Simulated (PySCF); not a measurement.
Match the calculated data to a structure.

All candidates are C8H11N.

| technique | computed result |
| --- | --- |
| UV, first state | lowest singlet excitation: 4.52 eV (275 nm, f = 0.001) [TDDFT CAM-B3LYP/def2-SVPD] |
| Dipole | 1.61 D [CAM-B3LYP/def2-SVPD] |
| Polarisability | 122.9 au [CAM-B3LYP/def2-SVPD] |
| UV, strongest line | among the 6 lowest singlet transitions: S2 at 4.82 eV (257 nm, f = 0.748) [TDDFT CAM-B3LYP/def2-SVPD] |
| Rotational structure | rotational constants A, B, C: 3.709, 0.672, 0.577 GHz [PBE0-D3(BJ)/def2-SVP] |

Electronic properties: PySCF, gas phase, density fitting. Levels stand in brackets. One conformer (not necessarily the lowest) at the PBE0-D3(BJ)/def2-SVP geometry, without solvent, vibrations or thermal averaging.

Question: Which candidate is it?
A. `Cc1cccc(C)c1N`
B. `C=CC(=C)/C=C/C=N/C`
C. `Cc1ccc(CN)cc1`
D. `CCNc1ccccc1`
E. `CN(C)[C@@]12C=C[C@H]3[C@@H]1[C@H]32`

Answer: B. It is `C=CC(=C)/C=C/C=N/C`. Numbering: `[CH2:1]=[CH:2][C:3](=[CH2:4])/[CH:5]=[CH:6]/[CH:7]=[N:8]/[CH3:9]`. Its formula, C8H11N, gives 4 degrees of unsaturation: 0 rings and 4 π bonds in the structure found. S1 is mainly HOMO−1→LUMO (weight 0.77); the largest Löwdin shares of the orbital it empties are 0.60 on the imine nitrogen, 0.12 on the imine carbon, 0.11 on the N-methyl carbon and 0.05 on the hydrogen on a C=N carbon, of the orbital it fills 0.20 on a terminal =CH2 carbon, 0.14 on an alkene CH carbon, 0.14 on the imine nitrogen and 0.13 on an alkene CH carbon. The optimised geometry has point group C1 and is an asymmetric top.

The others, at the same levels:
- `Cc1cccc(C)c1N` fails: its computed lowest singlet excitation is 4.99 eV (249 nm, f = 0.049) (against 4.52 eV), static isotropic polarisability is 103.9 au (against 122.9 au) and rotational constant A is 2.268 GHz (against 3.709 GHz).
- `CN(C)[C@@]12C=C[C@H]3[C@@H]1[C@H]32` fails: its computed lowest singlet excitation is 5.68 eV (218 nm, f = 0.067) (against 4.52 eV), static isotropic polarisability is 92.5 au (against 122.9 au) and rotational constant A is 3.365 GHz (against 3.709 GHz).
- `CCNc1ccccc1` fails: its computed lowest singlet excitation is 4.77 eV (260 nm, f = 0.045) (against 4.52 eV), static isotropic polarisability is 105.4 au (against 122.9 au) and rotational constant A is 4.828 GHz (against 3.709 GHz).
- `Cc1ccc(CN)cc1` fails: its computed lowest singlet excitation is 5.26 eV (236 nm, f = 0.005) (against 4.52 eV), static isotropic polarisability is 103.1 au (against 122.9 au) and rotational constant A is 4.411 GHz (against 3.709 GHz).

Each candidate is one conformer, not necessarily the lowest. The conformers computed, where there is a choice (atom-mapped SMILES and torsion angles):
- `[CH2:1]=[CH:2][C:3](=[CH2:4])/[CH:5]=[CH:6]/[CH:7]=[N:8]/[CH3:9]`: C1–C2–C3–C4 -154°, C2–C3–C5–C6 19°, C5–C6–C7–N8 -179°
- `[CH3:1][c:2]1[cH:3][cH:4][cH:5][c:6]([CH3:7])[c:8]1[NH2:9]`: H–N9–C8–C6 -159°, H–N9–C8–C6 -23°
- `[CH3:1][CH2:2][NH:3][c:4]1[cH:5][cH:6][cH:7][cH:8][cH:9]1`: C1–C2–N3–C4 -178°, C2–N3–C4–C5 -12°
- `[CH3:1][c:2]1[cH:3][cH:4][c:5]([CH2:6][NH2:7])[cH:8][cH:9]1`: C4–C5–C6–N7 -88°, H–N7–C6–C5 -57°, H–N7–C6–C5 58°

The conformers of `CN(C)[C@@]12C=C[C@H]3[C@@H]1[C@H]32` aren't listed.

Wall-clock times with 20 atoms in the input: PBE0-D3(BJ)/def2-SVP geometry optimisation (5 runs), 66 s to 8 min each; TDDFT CAM-B3LYP/def2-SVPD (5 runs), 2.7 to 7.4 min each. They ran on one thread (processor not recorded). This isn't a like-for-like benchmark.
